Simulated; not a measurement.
All-electron atom: Pu49+ in [Kr] 4d9. Calculated with a radial shooting solver on a logarithmic mesh with Libxc functionals: Dirac Kohn-Sham, exchange-only PBE, spin-unpolarised, spherical densities, finite nucleus; open shells fill j = l - 1/2 first; Fermi nuclear charge, rms radius 5.8948 fm.

Spin-orbit splittings of the eigenvalues, e(l+1/2) - e(l-1/2), with zeta = 2 splitting/(2l+1) and mean radii in bohr:

\begin{tabular}{lrrrrr}
shell & occ. & splitting (eV) & zeta (eV) & <r> j=l-1/2 & <r> j=l+1/2 \\ \hline
2p & 6 & 4261 & 2841 & 0.04413 & 0.05463 \\
3p & 6 & 1005 & 670.0 & 0.1327 & 0.1508 \\
3d & 10 & 202.1 & 80.83 & 0.1299 & 0.1352 \\
4p & 6 & 316.5 & 211.0 & 0.2857 & 0.3141 \\
4d & 9 & 63.05 & 25.22 & 0.3021 & 0.3098 \\
\end{tabular}

Time and hardware: the calculation behind this took 0.14 s of wall time on one thread (processor not recorded).
